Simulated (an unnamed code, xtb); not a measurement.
## Two isomers of C3H10NPSi

We compare a, `C=CC[Si@H](N)P`, a singlet, with b, `C=C(C)[Si@H](N)P`, a singlet. Both are isolated molecules in the gas phase, relaxed with PBE0-D3(BJ)/def2-SVP, each in the lowest conformer that the search found.

a (Å):

```xyz
16

C    -0.7667   -1.5726   -0.8411
C     0.1352   -1.0581    0.0021
C     0.8368    0.2461   -0.1691
N    -1.7808    1.8118    0.0527
P     0.8647    3.5834    0.3051
Si   -0.1821    1.6101    0.6814
H    -1.0138   -1.0768   -1.7857
H    -1.2761   -2.5148   -0.6245
H     0.3396   -1.5963    0.9365
H     1.8509    0.2243    0.2632
H     0.9298    0.5192   -1.2337
H    -0.3070    1.2475    2.1270
H    -1.8970    2.2507   -0.8545
H    -2.4482    1.0565    0.1724
H     0.3378    4.2207    1.4683
H     2.0722    3.1760    0.9513
```

b (Å):

```yaml
atoms:
  - { symbol: C, position_ang: [-2.9246, 1.2532, 1.6165] }
  - { symbol: C, position_ang: [-1.9085, 0.6706, 0.9652] }
  - { symbol: C, position_ang: [-0.6464, 0.2356, 1.6511] }
  - { symbol: N, position_ang: [-3.5621, 0.9329, -1.5873] }
  - { symbol: P, position_ang: [-1.8167, -1.8626, -1.1741] }
  - { symbol: Si, position_ang: [-2.0830, 0.3721, -0.8873] }
  - { symbol: H, position_ang: [-3.8336, 1.5617, 1.0894] }
  - { symbol: H, position_ang: [-2.8883, 1.4464, 2.6961] }
  - { symbol: H, position_ang: [-0.6626, 0.4648, 2.7280] }
  - { symbol: H, position_ang: [0.2357, 0.7289, 1.2088] }
  - { symbol: H, position_ang: [-0.4820, -0.8487, 1.5315] }
  - { symbol: H, position_ang: [-0.9634, 1.0616, -1.6015] }
  - { symbol: H, position_ang: [-3.7001, 1.9189, -1.7783] }
  - { symbol: H, position_ang: [-4.4395, 0.4679, -1.3859] }
  - { symbol: H, position_ang: [-3.0761, -2.1619, -0.5655] }
  - { symbol: H, position_ang: [-2.3459, -1.8615, -2.5006] }
```

Quicker runs give these differences E(b) − E(a): GFN2-xTB 0.00 kcal/mol; HF/STO-3G −2.09 kcal/mol (at GFN2-xTB geometries); r2SCAN-D4/def2-SVP −1.23 kcal/mol (at GFN2-xTB geometries).

**Question.** Estimate E(b) − E(a) at the level CCSD(T)/def2-SVP + ΔMP2/def2-TZVPP.

**Answer.** Too close to call at this level: CCSD(T)/def2-SVP + ΔMP2/def2-TZVPP gives E(b) − E(a) = −0.59 kcal/mol.

The same difference at several levels:

```tsv
level	geometry	E(b) − E(a) (kcal/mol)	departure from the last row (kcal/mol)	job, with rough time for the two
GFN2-xTB	GFN2-xTB	0.00	+0.59	optimisation
HF/STO-3G	GFN2-xTB	−2.09	−1.50	single point, 0.3 s
r2SCAN-D4/def2-SVP	GFN2-xTB	−1.23	−0.64	single point, 3.1 s
PBE0-D3(BJ)/def2-SVP	PBE0-D3(BJ)/def2-SVP	−1.22	−0.62	optimisation, 46 s
HF/def2-SVP	PBE0-D3(BJ)/def2-SVP	−1.31	−0.71	part of the CCSD(T) run
MP2/def2-SVP	PBE0-D3(BJ)/def2-SVP	−1.58	−0.99	part of the CCSD(T) run
CCSD(T)/def2-SVP	PBE0-D3(BJ)/def2-SVP	−1.53	−0.94	single point
CCSD(T)/def2-SVP + ΔMP2/def2-TZVPP	PBE0-D3(BJ)/def2-SVP	−0.59		single point, 44 s
```

As drawn, both hold the same kinds of bond in the same numbers. Structure a has 0 methyl groups, b 1.

The largest departure from CCSD(T)/def2-SVP + ΔMP2/def2-TZVPP is that of HF/STO-3G, 1.50 kcal/mol. The last row adds to CCSD(T) the change of the MP2 difference between the two basis sets, here +0.94 kcal/mol.

With thermal terms from frequencies at re-optimised GFN2-xTB minima (ideal gas, soft modes damped towards free rotors, one conformer each, 298.15 K, 1 atm): on the last row, ΔE + ΔZPE = −0.55, ΔH = −0.54, ΔG = −0.23 kcal/mol.

The correlated steps freeze 14 core orbitals. Programs: unnamed code, xtb 6.7.1; the last row on 4 threads of Arm Neoverse V2 on a shared host.
